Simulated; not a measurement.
Kinetic energies: the exact non-interacting value of the Kohn-Sham orbitals and orbital-free approximations, as 100 (|E| - |E exact|)/|E exact|, negative where the magnitude is too small. Species: Te41+ [Ne] 3s1; Fr [Rn] 7s1. All-electron calculation, non-relativistic Kohn-Sham, exchange-only PBE, spin-polarised, spherical densities, point nucleus. Program: a radial shooting solver on a logarithmic mesh with Libxc functionals. Every spin shell is full or empty, so the densities are truly spherical. Functionals are evaluated on that one density, not self-consistently.

functional         Te41+       Fr
exact (hartree)  5074.75  22474.3
Thomas-Fermi       -6.29    -4.48
von Weizsacker    -45.15   -65.59
TF + vW           +48.56   +29.93
TF + vW/9          -0.19    -0.65
APBEK              +0.56    +0.06
Perdew 92          -0.18    -0.65
Thakkar            +0.12    -0.79
LKT               +27.62   +15.43
PG1               +22.42   +12.02
DePristo-Kress     +0.44    -0.18
Ernzerhof          +0.48    -0.45

Cost: of two timed runs behind this, the shorter took 0.11 s of wall time and the longer 0.34 s, on one thread (processor not recorded).
